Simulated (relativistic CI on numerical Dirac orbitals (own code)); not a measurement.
## Slater and spin-orbit integrals, Fm LXXVIII

Computed by Dirac-Coulomb-Breit CI, separate exchange-only KLI orbitals for each configuration, model QED, unscaled Slater integrals (own radial code, finite nucleus).

Slater integrals F^k, G^k are unscaled and averaged over j, outside the closed core [Ne]; ζ comes from projecting the Hamiltonian with its Breit term on Σ l·s of the shell.

- 3s²3p⁶3d⁵: F^2(3d,3d) = 872170, F^4(3d,3d) = 563460, ζ(3d) = 953500 cm⁻¹; <r>(3d) = 0.1171, <r^2>(3d) = 0.01587 (bohr units).
- 3s²3p⁵3d⁶: ζ(3p) = 8.0638e+06, F^2(3d,3d) = 871480, F^4(3d,3d) = 562990, F^2(3p,3d) = 759310, G^1(3p,3d) = 807470, G^3(3p,3d) = 537270, ζ(3d) = 948760 cm⁻¹; <r>(3p) = 0.128, <r^2>(3p) = 0.01916, <r>(3d) = 0.1171, <r^2>(3d) = 0.01589 (bohr units).
- 3s²3p⁴3d⁷: F^2(3p,3p) = 744580, ζ(3p) = 8.0631e+06, F^2(3d,3d) = 870760, F^4(3d,3d) = 562500, F^2(3p,3d) = 759000, G^1(3p,3d) = 807540, G^3(3p,3d) = 537200, ζ(3d) = 944050 cm⁻¹; <r>(3p) = 0.128, <r^2>(3p) = 0.01918, <r>(3d) = 0.1172, <r^2>(3d) = 0.01592 (bohr units).

(1) Give the Racah parameters of the d shell in 3s²3p⁶3d⁵.

Averages of the first 10 configurations, taken without configuration mixing, which lowers the lowest level and can move excited configurations by several eV; other configurations of the list can lie among them:

```csv
Configuration,Parity,States,Average energy above the lowest level (eV)
3s²3p⁶3d⁵,even,252,600.7
3s²3p⁵3d⁶,odd,1260,1771.8
3s²3p⁴3d⁷,even,1800,2955.4
3s3p⁶3d⁶,even,420,3153.5
3p⁶3d⁷,even,120,5723.0
3s3p⁵3d⁷,odd,1440,4322.1
3s²3p⁶3d⁴4s,even,420,4306.0
3s²3p⁶3d⁴4p,odd,1260,4836.9
3s²3p⁴3d⁶4s,even,6300,6633.9
3s²3p⁵3d⁵4s,odd,3024,5463.7
```

Answers

(1) B = F²/49 − 5F⁴/441 = 11411 cm⁻¹ and C = 35F⁴/441 = 44719 cm⁻¹.

Run time: the calculation behind this took 0.97 s on one thread (processor not recorded).
